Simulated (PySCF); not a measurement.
Dipole moment and polarisability of `Cc1cpc(F)cp1`

Species: C₅H₅FP₂.
Geometry (GFN2-xTB, Å), atoms numbered from 1 in this order:
```xyz
13
C5H5FP2 angstrom
C     -2.1627    0.0968    0.5637
C     -0.7057    0.0387    0.1887
C     -0.3736   -0.5740   -0.9972
P      1.1639   -0.8403   -1.7564
C      2.2209   -0.1006   -0.5825
F      3.5347   -0.1637   -0.9297
C      1.9421    0.5180    0.6048
P      0.3915    0.7714    1.3396
H     -2.2999    0.6292    1.5032
H     -2.7374    0.6043   -0.2107
H     -2.5660   -0.9098    0.6740
H     -1.2044   -0.9696   -1.5760
H      2.7921    0.8999    1.1608
```

Level: wB97X-D/def2-SVPD (PySCF), static field, nuclei fixed, core orbitals frozen in the response. The polarisability tensor in these axes (au):

```
x   126.13   0.38  -9.78
y     0.38  81.75  26.37
z    -9.78  26.37 117.59
```

Task: What are the eigenvalues, a third of the trace, and Δα (Δα² = ½Σ(αi − αj)² over the three pairs)?

Result: Principal values 67.37, 120.25 and 137.85 au; mean 108.49 au = 16.08 Å³ = 17.89 × 10⁻⁴⁰ C²·m²/J; Δα = 63.53 au (59 % of the mean).

Task: What is the dipole moment, and where does it point?

Result: (-2.23, 0.05, 0.51) D, 2.29 D in size, pointing from the negative to the positive side. Measured along this direction, the outermost atoms are F6 at the negative end and H10, H11 and H9 at the positive end.

Task: What would n − 1 = 2πNα be for an ideal gas of these molecules at 273.15 K and 1 atm, electronic part alone?

Result: N = p/kT = 2.6868 × 10¹⁹ cm⁻³, so n − 1 = 2π × N × 16.08 × 10⁻²⁴ cm³ = 2714 × 10⁻⁶ at long wavelengths.

Task: Find the Langevin capture rate constant for NH4+ (18.034 u) meeting this molecule (145.985 u), k = 2.342 × 10⁻⁹ cm³/s × √(α in Å³ / reduced mass in u).

Result: The reduced mass is 16.05 u, so k = 2.34 × 10⁻⁹ cm³/s. The formula leaves out the permanent dipole, which adds to the capture rate.

Task: Traceless (Buckingham) quadrupole moment about the centre of nuclear charge: eigenvalues?

Result: -7.00, -1.00, 7.99 D·Å. The values depend on the origin, since the dipole doesn't vanish. The electronic extent ⟨r²⟩ about the same centre is 1319 bohr², a root-mean-square distance of 2.23 Å for the 74 electrons.

Task: Orientational against electronic polarisability at 350 K (dilute gas, rigid molecules)?

Result: In Gaussian units μ²/3kT = 36.26 Å³ against 16.08 Å³, a ratio of 2.26; the Debye molar polarisation (4π/3)N_A(α + μ²/3kT) is 132.0 cm³/mol, leaving out the vibrational part.

Task: What depolarisation ratio follows for Rayleigh scattering of linearly polarised light, taking the static tensor?

Result: ρ = 3Δα²/(45ᾱ² + 4Δα²) = 12109.8/(529652 + 16146.4) = 0.0222.

Geometry: GFN2-xTB; no solvent, vibrations or thermal averaging.

The TDDFT wB97X-D/def2-SVPD run behind this (13 atoms in its input) took 39 s (wall time) on one thread of Arm Neoverse V2, with a peak memory of 0.89 GiB. The host was shared with other jobs.
